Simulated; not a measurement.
Results of a calculation; reference values are marked as such.
Species: the iridium ion Ir2+. Configuration: [Kr] 4d10 4f14 5s2 5p5 5d7 6d1 (not the ground configuration). Code: a radial shooting solver on a logarithmic mesh with Libxc functionals. Model: scalar-relativistic Kohn-Sham, SCAN, spin-polarised, spherical densities, finite nucleus; open shells are filled with parallel spins first (spin-orbit coupling, left out, can overturn this in heavy ions); meta-GGA in the generalised Kohn-Sham scheme; Fermi nuclear charge, rms radius 5.4032 fm.

Normalised radial functions P(r) = r R(r), r in bohr:

| r | 4f down | 5d up | 6d up |
|---|---|---|---|
| 0.001239 | 0.0000 | 0.0000 | 0.0000 |
| 0.001986 | 0.0000 | 0.0000 | 0.0000 |
| 0.003209 | 0.0000 | 0.0002 | 0.0001 |
| 0.005186 | 0.0000 | 0.0006 | 0.0002 |
| 0.008314 | 0.0001 | 0.0021 | 0.0007 |
| 0.01344 | 0.0003 | 0.0074 | 0.0023 |
| 0.02171 | 0.0019 | 0.0240 | 0.0073 |
| 0.03481 | 0.0095 | 0.0683 | 0.0209 |
| 0.05626 | 0.0439 | 0.1630 | 0.0498 |
| 0.09092 | 0.1694 | 0.2769 | 0.0846 |
| 0.1458 | 0.4963 | 0.2270 | 0.0689 |
| 0.2356 | 1.0432 | -0.1616 | -0.0503 |
| 0.3807 | 1.4004 | -0.4325 | -0.1303 |
| 0.6103 | 1.1253 | 0.0697 | 0.0300 |
| 0.9863 | 0.5162 | 0.7983 | 0.2354 |
| 1.594 | 0.1170 | 0.8095 | 0.1208 |
| 2.555 | 0.0111 | 0.3491 | -0.2734 |
| 4.13 | 0.0002 | 0.0554 | -0.5354 |
| 6.674 | 0.0000 | 0.0020 | -0.3008 |
| 10.7 | 0.0000 | 0.0000 | -0.0373 |

4f down: eigenvalue -90.626 eV, 0 radial nodes, <r> = 0.532 bohr, 90 % of the charge inside 0.861 bohr. 5d up: eigenvalue -33.398 eV, 2 radial nodes at r = 0.200, 0.586 bohr, <r> = 1.51 bohr, 90 % of the charge inside 2.28 bohr. 6d up: eigenvalue -9.261 eV, 3 radial nodes at r = 0.199, 0.576, 1.87 bohr, <r> = 4.63 bohr, 90 % of the charge inside 6.65 bohr.

Empty levels of this run are not shown, since the potential may be unsettled where no density lies.

Time and hardware: the calculation behind this took 0.31 s of wall time on one thread (processor not recorded).
